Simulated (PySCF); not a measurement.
**Spinor energies of At⁴⁺ (astatine, charge +4)**

Start: [Xe] 4f14 5d10 6s2 6p1; 6p1/2 filled at m_j = +1/2. Calculated with PySCF 2.14 in x2c-TZVPall-2c: generalised Hartree-Fock with the X2C-1e Hamiltonian and a Gaussian nucleus; one run each with spin-orbit coupling (SO) switched off, then screened by Boettger's factors.

```
spinor shell  electrons  ε, spin-free (eV)  ε, screened SO (eV)  weight of nominal j (screened SO)  rms radius, screened SO (bohr)
       1s1/2          2           -96332.0             -96283.2                              1.000                          0.0172
       2s1/2          2           -17664.5             -17648.7                              1.000                          0.0694
       2p1/2          2           -15057.3             -16948.4                              1.000                          0.0585
       3s1/2          2            -4418.8              -4413.2                              1.000                           0.177
       3p1/2          2            -3668.5              -4097.2                              1.000                           0.169
       3p3/2          4            -3668.5              -3502.4                              1.000                           0.186
       3d3/2          4            -2921.7              -2993.8                              1.000                           0.163
       3d5/2          6            -2921.7              -2869.1                              1.000                           0.167
       4s1/2          2            -1114.7              -1112.6                              1.000                           0.386
       4p1/2          2            -864.89              -972.84                              1.000                           0.388
       4p3/2          4            -864.89              -822.15                              1.000                           0.423
       4d3/2          4            -579.44              -595.57                              1.000                           0.429
       4d5/2          6            -579.44              -566.69                              1.000                           0.440
       4f5/2          6            -266.13              -268.59                              1.000                           0.452
       4f7/2          8            -266.13              -262.08                              1.000                           0.455
       5s1/2          2            -254.90              -254.03                              1.000                           0.842
       5p1/2          2            -180.15              -201.74                              1.000                           0.897
       5p3/2          4            -180.15              -170.96                              1.000                           0.979
       5d3/2          4            -91.434              -93.514                              1.000                            1.16
       5d5/2          6            -91.434              -89.045                              1.000                            1.20
       6s1/2          2            -61.893              -61.628                              0.999                            1.95
       6p1/2          1            -46.951              -50.293                              1.000                            2.18
```

(1) Where does 2p3/2 lie, and what is the 2p spin-orbit splitting (screened SO)?

```tsv
quantity	spin-free	screened SO
E (hartree)	-22846.01626	-22894.58924
M_J	1/2	1/2
⟨J²⟩	1.248	0.755
⟨L²⟩	2.016	2.223
⟨S²⟩	0.755	0.963
```

Each row is a mean over spinors that exchange with the open shell spreads, by up to 0.914 eV (6s1/2).

Breit and QED terms are absent; they matter most for the inner s and p1/2 levels.

Densities and radii are taken from the X2C orbitals without a picture-change correction, which distorts them close to the nucleus.

Without spin-orbit coupling the j labels of p, d and f shells carry no meaning; the spin-free column gives the mean over the occupied spinors of each nl shell, and its ⟨J²⟩ belongs to a mixture of degenerate components.

Answers

(1) At -14344.2 eV, 2604.2 eV above 2p1/2.

Of two timed runs behind this, the shorter needed 6.3 s of wall time and the longer 9.9 s, on one thread of Arm Neoverse V2. The hosts were shared with other jobs. Work shared with other runs, such as the integrals, isn't counted.
